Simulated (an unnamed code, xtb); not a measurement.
One start, two levels: Si(Me)2Cl2 (intended: SMILES C[Si](C)(Cl)Cl), torsions set: C1-Si2-C3-H9 = -60 deg, H6-C1-Si2-C3 = 60 deg.

```xyz
11

C      0.3442     0.7232    -1.4159
Si    -0.6661     0.0674     0.0558
C      0.4211    -0.7990     1.3529
Cl    -1.6396     1.6192     0.9395
Cl    -2.0541    -1.2503    -0.6309
H      0.8663    -0.0811    -1.9256
H     -0.2964     1.2116    -2.1461
H      1.0848     1.4485    -1.0938
H      0.9459    -1.6488     0.9238
H      1.1685    -0.1231     1.7572
H     -0.1745    -1.1680     2.1829
```
Charge 0, spin multiplicity 1.

With GFN2-xTB in xtb the first stationary point (minimum) lies 0.00 kcal/mol below the start; the intended bonds are there; point group C2v.

**Question.** What does PBE0/def2-TZVP, restricted in the unnamed code give from the same start?

**Answer.** The same connectivity: the first stationary point (minimum) lies 1.57 kcal/mol below the start; the intended bonds are there; point group C2v.
Distances (Å): C1–Si2 1.852, C1–H6 1.093, C1–H7 1.091, C1–H8 1.093, Si2–C3 1.852, Si2–Cl4 2.059, Si2–Cl5 2.059, C3–H9 1.093, C3–H10 1.093, C3–H11 1.091; angles (°): Si2–C1–H6 110.3, Si2–C1–H7 110.5, Si2–C1–H8 110.3, H6–C1–H7 108.5, H6–C1–H8 108.7, H7–C1–H8 108.5, C1–Si2–C3 114.5, C1–Si2–Cl4 108.6, C1–Si2–Cl5 108.6, C3–Si2–Cl4 108.6, C3–Si2–Cl5 108.6, Cl4–Si2–Cl5 107.7, Si2–C3–H9 110.3, Si2–C3–H10 110.3 (the first ones only).  Bonds are judged by distance (1.2 times the sum of covalent radii, 1.32 for bridging hydrogen, 1.5 where pieces are held stiffly; atoms across a flat four-ring of two O, N, S or halogen bridges, and doubly bridged s-block atoms, are not joined).
